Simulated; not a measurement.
Reaction (substitution at a C–Si bond): `[BH2][GaH][SiH2]C` + `[SH][Al]([Cl])[Cl]` → `C[S][Al]([Cl])[Cl]` + `[BH2][GaH][SiH3]`

Computed with an electronic-structure code on PBE0-D4/def2-TZVP structures; ΔE is electronic, products minus reactants. CBS: MP2 limit from def2 TZ/QZ plus the TZ coupled-cluster correction, frozen cores. DFT in def2-TZVPP. HSE06 is defined as in plane-wave codes. For Ga outer-core shells are correlated without core-valence functions, which leaves a few kJ/mol of doubt a bond. Scalar relativity is left out up to krypton. One conformer a species, not always the lowest.

```csv
level,ΔE (kJ/mol),difference from CCSD(T)/CBS
PBE-D4,50.8,-3.2
BLYP-D4,48.7,-5.3
r2SCAN0-D4,55.5,1.5
HSE06-D4,52.7,-1.3
BLYP,50.5,-3.5
r2SCAN,55.2,1.2
PBE0,53.4,-0.6
r2SCANh,55.5,1.5
BHLYP,53.3,-0.7
CAM-B3LYP,53.9,-0.1
LC-ωPBE,56.6,2.6
HF/def2-SVP,53.0,-1.0
CCSD/def2-SVP,52.3,-1.7
CCSD(T)/def2-TZVPP,55.2,1.2
HF/def2-QZVPP,51.7,-2.3
HF/CBS(def2),51.7,-2.3
CCSD(T)/CBS,54.0,0
```

Largest T1 diagnostic among the species: 0.014.

In def2-TZVPP, CCSD(T) changes the Hartree–Fock value by +3.2 kJ/mol (the triples alone add −1.0 kJ/mol) and MP2 changes it by +4.5 kJ/mol. Leaving LDA and LC-ωPBE aside and taking each functional with its dispersion term where it has one, the values spread over 6.8 kJ/mol, from BLYP-D4 to r2SCAN0-D4.

CCSD(T)/CBS has its own doubt, a few kJ/mol and more with outer-core shells, so smaller differences from it don't rank the levels.

Wall-clock times of runs on species here (5 to 12 atoms): BLYP-D4/def2-TZVPP single point (4 runs), 1.1 to 8 s each; PBE0-D4/def2-TZVPP single point (4 runs), 1.6 to 17 s each; MP2/def2-QZVPP single point (4 runs), 4.8 to 41 s each; PBE0-D4/def2-TZVP vibrational analysis (4 runs), 32 s to 4.3 min each. They ran on 2 to 4 threads of various AMD EPYC, Arm Neoverse and Intel Xeon processors. The hosts were shared with other jobs. The program was a development build.
